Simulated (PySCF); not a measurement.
All of these have the formula C4H5Br. Computed, not measured: TDDFT B3LYP/def2-SVPD, vertical, gas phase, core orbitals frozen in the response in PySCF 2.14.0, density-fitted response routines. Geometries: PBE0-D3(BJ)/def2-SVP; one conformer of each isolated species. Triplets are in the Tamm–Dancoff approximation. Relativistic effects are left out although some hold elements past zinc.

A. `BrC=C1CC1`
B. `Br[C@]12C[C@H]1C2`
C. `C=C1C[C@H]1Br`
D. `[C@H]1(C)C=C1Br`

Lowest singlet levels (six at most, fewer where fewer were computed) with oscillator strengths:

1. 246 nm (f 0.014); 231 nm (f 0.003); 201 nm (f 0.194); 191 nm (f 0.058); 189 nm (f 0.010); 179 nm (f 0.002); T1 4.02 eV
2. 225 nm (f 0.001); 206 nm (f 0.259); 199 nm (f 0.000); 192 nm (f 0.011); 190 nm (f 0.009); 185 nm (f 0.000); T1 4.06 eV
3. 232 nm (f 0.002); 200 nm (f 0.003); 191 nm (f 0.052); 178 nm (f 0.008); 174 nm (f 0.001); 172 nm (f 0.001); T1 4.81 eV
4. 226 nm (f 0.000); 211 nm (f 0.075); 208 nm (f 0.006); 195 nm (f 0.056); 187 nm (f 0.011); 186 nm (f 0.003); T1 4.02 eV

Problem. Which spectrum belongs to which structure?

Solution. 1 = C, 2 = A, 3 = B, 4 = D.
- A: S1 at 5.52 eV, HOMO→LUMO+1 (98%); Löwdin shares by element: HOMO carbon 47% or more, bromine 42%; LUMO carbon 63% or more, bromine 10% (atoms not listed hold the other 27%); HOMO -6.85 and LUMO -0.53 eV; point group Cs, 2 of its 6 listed states under f = 0.0005.
- B: S1 at 5.34 eV, HOMO→LUMO (99%); Löwdin shares by element: HOMO carbon 46% or more, bromine 37% (atoms not listed hold the other 17%); LUMO bromine 61%, carbon 24% or more; HOMO -6.82 and LUMO -0.37 eV; point group Cs.
- C: S1 at 5.04 eV, HOMO→LUMO (87%), HOMO-2→LUMO (11%); Löwdin shares by element: HOMO bromine 56%, carbon 34% or more; LUMO carbon 52% or more, bromine 27% (atoms not listed hold the other 21%); HOMO -7.33 and LUMO -1.28 eV.
- D: S1 at 5.49 eV, HOMO→LUMO+1 (98%); Löwdin shares by element: HOMO carbon 60% or more, bromine 25% (atoms not listed hold the other 15%); LUMO carbon 68% or more, bromine 14%, hydrogen 8% or more; HOMO -6.93 and LUMO -0.50 eV.
A and D have S1 within 0.04 eV of each other; their strongest listed levels stand at 6.01 eV (f 0.259) and 5.88 eV (f 0.075).
B and D have S1 within 0.15 eV of each other; their strongest listed levels stand at 6.48 eV (f 0.052) and 5.88 eV (f 0.075).

Time and hardware: 4 timed runs behind this (TDDFT B3LYP/def2-SVPD; inputs of 10 atoms) took 47 s to 3.3 min of wall time each, on one thread (processor not recorded).
